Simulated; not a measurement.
All-electron atom: Cm- in [Rn] 5f7 6d2 7s2. All-electron calculation, scalar-relativistic Kohn-Sham, r2SCAN, spin-polarised, spherical densities, finite nucleus; open shells are filled with parallel spins first (spin-orbit coupling, left out, can overturn this in heavy ions); meta-GGA in the generalised Kohn-Sham scheme; Fermi nuclear charge, rms radius 5.8153 fm; hard spherical wall at 3 bohr. Program: a radial shooting solver on a logarithmic mesh with Libxc functionals.

Radial electron density D(r) = 4 pi r^2 rho(r):

r (bohr),D(r) (e/bohr),spin D(r)
0.000907,24.49,-0.000205
0.00119,34.25,-0.000283
0.001563,47.03,-0.000382
0.002068,63.58,-0.000505
0.002714,82.61,-0.000638
0.003562,103.1,-0.000771
0.004713,122.9,-0.000890
0.006186,136.5,-0.000985
0.00812,140.7,-0.00111
0.01074,134.4,-0.00143
0.0141,124.7,-0.00216
0.01866,125.7,-0.00320
0.02449,147.8,-0.00293
0.03215,179.9,0.00311
0.04254,190.1,0.0231
0.05583,166.1,0.0629
0.07329,151.9,0.134
0.09697,177.5,0.294
0.1273,177.5,0.673
0.1671,128.5,1.33
0.221,122.1,1.79
0.2901,134.6,1.13
0.3808,87.65,0.000560
0.5039,49.14,1.04
0.6614,43.74,4.51
0.8682,31.02,6.57
1.149,18.98,6.08
1.508,13.02,4.89
1.979,9.102,3.28
2.619,2.244,0.628

D(r) has 4 maxima, at r = 0.00786, 0.0399, 0.112, 0.272 bohr, and minima at 0.0162, 0.0704, 0.196 bohr, inside which lie 1.83, 10.81, 30.21 electrons.

The calculation behind this took 0.36 s on one thread (processor not recorded).
